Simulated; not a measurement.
Consider the isomerisation: `CO[SiH2][SiH2]F` → `O[SiH2]C[SiH2]F`.

Isolated molecules relaxed with PBE0-D4/def2-TZVP; ΔE leaves out vibrations. CCSD(T)/CBS adds triple-zeta CCSD(T) − MP2 to the extrapolated MP2 energy (def2 sets, frozen cores). Functionals use def2-TZVPP. B3LYP here is the variant with VWN-RPA as its local correlation; programs differ in this. Each species was taken in one conformer, which may not be the lowest.

CCSD(T)/CBS gives -31.5 kcal/mol.

Q: Another level gave -30.1 kcal/mol. Which?
A. ωB97M-V/def2-TZVPP
B. B3LYP/def2-TZVPP
C. r2SCAN/def2-TZVPP
D. PBE0/def2-TZVPP

A: C. r2SCAN -30.1, B3LYP -27.5, ωB97M-V -31.8, PBE0 -28.5 kcal/mol.

Largest T1 diagnostic among the species: 0.012.

In def2-TZVPP, CCSD(T) changes the Hartree–Fock value by −2.3 kcal/mol (the triples alone add −0.1 kcal/mol) and MP2 changes it by −5.5 kcal/mol. From PBE to PBE0 (25 % exact exchange), in def2-TZVPP and without D4, ΔE moves by −1.9 kcal/mol.

CCSD(T)/CBS has its own doubt, a few kJ/mol and more with outer-core shells, so smaller differences from it don't rank the levels.

Wall times of runs on species here (12 atoms): PBE0-D4/def2-TZVPP single point (2 runs), 3.1 to 3.5 s each; CCSD(T)/def2-TZVPP single point (2 runs), 76 s to 3.4 min each. They ran on 4 threads of Arm Neoverse V1 or Intel Xeon 6975P-C. The hosts were shared, so the times are rough. The program was a development build.
